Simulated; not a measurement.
Species: the copernicium ion Cn4+. Configuration: [Xe] 4f14 5d10 5f14 6s1 6p6 6d9 (not the ground configuration). All-electron calculation, non-relativistic Kohn-Sham, PBE, spin-polarised, spherical densities, point nucleus; open shells are filled with parallel spins first (spin-orbit coupling, left out, can overturn this in heavy ions); relativity is left out, which matters for an element this heavy. Program: a radial shooting solver on a logarithmic mesh with Libxc functionals.

Normalised radial functions P(r) = r R(r), r in bohr:

```
   r/bohr * 6s down (the largest magnitude, 1.15, reaches the edge; | marks zero)
0.0006036                             |*
0.0009372                             |*
 0.001467                             | *
 0.002278                             | *
 0.003536                             |  *
 0.005535                             |   *
 0.008595                             |  *
  0.01334                             | *
  0.02089                           * |
  0.03243                        *    |
  0.05036                         *   |
  0.07882                             |    *
   0.1224                             |     *
     0.19                     *       |
   0.2974                          *  |
   0.4618                             |              *
    0.717                    *        |
    1.122  *                          |
    1.743                 *           |
    2.706                            *|
    4.235                             *
```

6s down (empty): eigenvalue -123.51 eV, 5 radial nodes at r = 0.0170, 0.0623, 0.150, 0.314, 0.645 bohr, <r> = 1.15 bohr, 90 % of the charge inside 1.61 bohr.

The calculation behind this needed 0.34 s on one thread (processor not recorded).
